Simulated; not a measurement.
All-electron atom: Mo IV in [Kr] 4d3. Method: Dirac Kohn-Sham, B86b exchange with PBE correlation, spin-unpolarised, spherical densities, point nucleus; open shells fill j = l - 1/2 first; computed with a radial shooting solver on a logarithmic mesh with Libxc functionals.

Normalised radial functions P(r) = r R(r) (large component), r in bohr:

```
   r/bohr * 4d3/2 (the largest magnitude, 0.845, reaches the edge; | marks zero)
 0.003055                             *
 0.004557                             *
 0.006798                             *
  0.01022                             *
  0.01525                             *
  0.02275                             *
  0.03394                             *
  0.05063                             |*
  0.07614                             |  *
   0.1136                             |     *
   0.1695                             |         *
   0.2528                             |            *
   0.3771                             |        *
   0.5672                          *  |
   0.8461          *                  |
    1.262  *                          |
    1.883       *                     |
    2.809                   *         |
    4.224                           * |
```

4d3/2: eigenvalue -33.026 eV, 1 radial node at r = 0.523 bohr, <r> = 1.60 bohr, 90 % of the charge inside 2.48 bohr.

Cost: the run behind this took 0.1 s on one thread (processor not recorded).
